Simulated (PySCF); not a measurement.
# Ionisation energy of Np⁶¹⁺ by level of theory

Np⁶¹⁺ [Ar] 3d10 4s2 4p2 [4p1/2^2, M_J = 0] → Np⁶²⁺ [Ar] 3d10 4s2 4p1 [4p1/2^1, M_J = 1/2], as a difference of total energies. All numbers are calculated (PySCF 2.14, the two-component X2C-1e Hamiltonian, in an even-tempered Gaussian basis (16 s from 11 bohr⁻², ratio 2.8; 14 p from 14 bohr⁻², ratio 2.8; 8 d from 25 bohr⁻², ratio 2.8; 4 f from 58 bohr⁻², ratio 3)). Correlated levels: [Ne] frozen; the 78 highest virtual spinors dropped. "Screened" scales the spin-orbit matrix elements by Boettger's factors to mimic the two-electron term; Breit and QED terms are absent.

```json
{"method": "GHF (spin-free)", "ionisation energy (eV)": "4111.3"}
{"method": "GMP2 (spin-free)", "ionisation energy (eV)": "4112.4"}
{"method": "GHF (screened spin-orbit)", "ionisation energy (eV)": "4341.2"}
{"method": "GMP2 (screened spin-orbit)", "ionisation energy (eV)": "4342.8"}
```

Breit and QED terms and the two-electron picture change are absent.

The spin-free rows relax to the high-spin LS determinant and lack the spin-orbit shift.

The labels give the starting determinants; with spin-orbit coupling the two ends relaxed to ⟨J²⟩ = 0.00, ⟨L²⟩ = 1.45, ⟨S²⟩ = 1.45 and ⟨J²⟩ = 0.75, ⟨L²⟩ = 2.15, ⟨S²⟩ = 0.90.

For comparison: 4353 ± 12 eV (theoretical estimate listed by NIST; NIST Atomic Spectra Database, ionization energies).
